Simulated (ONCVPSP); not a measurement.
Cutoff test, Cf, ONCV

ONCVPSP 4.0.1 input, shortened (lines: element, Z, core and valence counts, functional; n l f; lmax; l rc ep ncon nbas qcut; lloc lpopt rc5 dvloc0; l nproj debl; icmod fcfact rcfact), PBE, scalar-relativistic:

```
  Cf 98.00   13    5        4      upf
    1    0    2.00
    2    0    2.00
    2    1    6.00
    3    0    2.00
    3    1    6.00
    3    2   10.00
    4    0    2.00
    4    1    6.00
    4    2   10.00
    4    3   14.00
    5    0    2.00
    5    1    6.00
    5    2   10.00
    5    3   10.00
    6    0    2.00
    6    1    6.00
    7    0    1.50
    7    1    0.50
    3
    0    2.35    0.00    5    9    6.00
    1    2.35    0.00    4    7    7.40
    2    2.50    0.17    4    8    4.60
    3    1.10    0.00    4    7    8.80
    4    5    1.05   -1.00
    0    2    2.80
    1    2    1.60
    2    1    0.30
    3    1    2.50
    1    0.50    0.00
```

In the d channel the program set the typed energies aside and used 0.050 Ha.

Question: For each optimised wave give the share of its norm inside rc, the residual kinetic energy above qcut (Ha) and the cutoffs (Ha) for errors of 10, 1, 0.1 and 0.01 mHa per electron.

Answer:

| wave | norm inside rc | residual KE | 10 mHa | 1 mHa | 0.1 mHa | 0.01 mHa |
| --- | --- | --- | --- | --- | --- | --- |
| 6s | 0.982 | 2.4e-06 | 9.5 | 12.7 | 15.0 | 16.8 |
| 7s | 0.101 | 1.9e-06 | 7.1 | 11.4 | 14.3 | 16.5 |
| 6p | 0.886 | 2.8e-08 | 10.0 | 14.9 | 18.5 | 21.4 |
| 7p | 0.022 | 1.7e-09 | 2.8 | 9.2 | 14.8 | 18.5 |
| d projector 1 | 0.070 | 2.1e-07 | 2.8 | 4.8 | 6.4 | 7.8 |
| 5f | 0.524 | 1.3e-01 | 132.2 | 164.7 | 210.4 | 293.8 |

The occupied waves need 165 Ha and 210 Ha for 1 and 0.1 mHa. Note: ghosts flagged at negative energy: s at -295.4 eV, p at -96.1 eV, d at -21.2 eV; no localised positive-energy state flagged. A true bound ghost makes a file unfit for plane-wave use.

Cost: the ONCVPSP run behind this took 6.1 s of wall time on one thread (processor not recorded).
